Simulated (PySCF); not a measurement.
Computed with PBE-D3(BJ)/def2-TZVP // PBE0-D3(BJ)/def2-TZVP (PySCF). Isolated molecules, 0 K electronic values unless said otherwise. One relaxed conformer stands for a flexible species; it need not be the lowest. 

Reference species (SMILES): `Cl[C]Cl` (excited triplet) (neutral, multiplicity 3).

```
Item                             Result
-----------------------------  --------
highest occupied spin orbital  -4.63 eV
```

Changed species: `C=C[C]Cl` (triplet; the order of the spin states depends on the level; C–C–C–Cl torsion 0°) (X = vinyl, multiplicity 3; the reference has X = chloro, multiplicity 3).

Give the shifts of the highest occupied spin orbital.

the highest occupied spin orbital drops by 0.11 eV, to -4.74 eV.
